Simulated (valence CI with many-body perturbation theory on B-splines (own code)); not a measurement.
**Lv¹⁰²⁺ in brief**

Level of theory: relativistic CI+MBPT: four valence electrons over a frozen Dirac-Fock core [Ne], a basis of 9 s, 9 p, 8 d, 6 f, 3 g, 1 h functions for each j, with the one-electron correlation potential Σ1 (screened to all orders), the two-electron term Σ2, the three-electron term Σ3, Breit, model QED; selected single and double excitations, second order for the rest, scaled by the run's own slope (own B-spline code, finite nucleus).

The last digits are not significant, and no measured levels were compared; by estimate large intervals hold to a few tenths of a per cent, small ones and those within an open d or f shell to about a per cent. The start configuration was taken from a lighter ion of the sequence.

Levels are named by their leading jj configuration (3d3/2^4 stands for four electrons in 3d with j = 3/2), which in mixed levels can hold well under half, so a name can repeat and another be missing.

Rates and lifetimes use the calculated energies. Strong lines usually hold to 10 to 20 %, long lifetimes can be off by a factor of two.

What is the ground level?

(3s^2 3p1/2^2) J=0, composition 67 % 3s²3p² ³P + 33 % 3s²3p² ¹S.

What are the static dipole polarisabilities of the lowest levels?

(3s^2 3p1/2^2) J=0 0.000108 bohr³, of which the core gives 5.28e-06.

Name the longest-lived excited levels whose lifetime is computed, and their main decay.

(3s^2 3p1/2 3d3/2) J=2 at 32743 × 10³ cm⁻¹ lives 31.2 ps, mostly by E1 to (3s^2 3p1/2 3p3/2) J=2; (3s^2 3p1/2 3p3/2) J=2 at 29706 × 10³ cm⁻¹ lives 23.2 ps, mostly by E2 to (3s^2 3p1/2^2) J=0; (3s 3p1/2^2 3p3/2) J=2 at 32285 × 10³ cm⁻¹ lives 13.1 ps, mostly by E1 to (3s^2 3p1/2 3p3/2) J=1.

How well does LS coupling describe the low levels?

Among the lowest 20 levels the leading LS term, summed over configurations, holds 58 % on average. For single configurations the figures are 55 % in LS and 93 % in jj coupling. Terms mix most in the J = 2 level at 41125 × 10³ cm⁻¹, where the leading one holds 27 %.

What is the ionisation energy?

21402 eV.

Where does the other parity begin?

At (3s 3p1/2^2 3p3/2) J=2, 32285 × 10³ cm⁻¹.

Cost: the run behind this needed 49 s (wall time) on one thread of Arm Neoverse N1. The host was shared with other jobs.
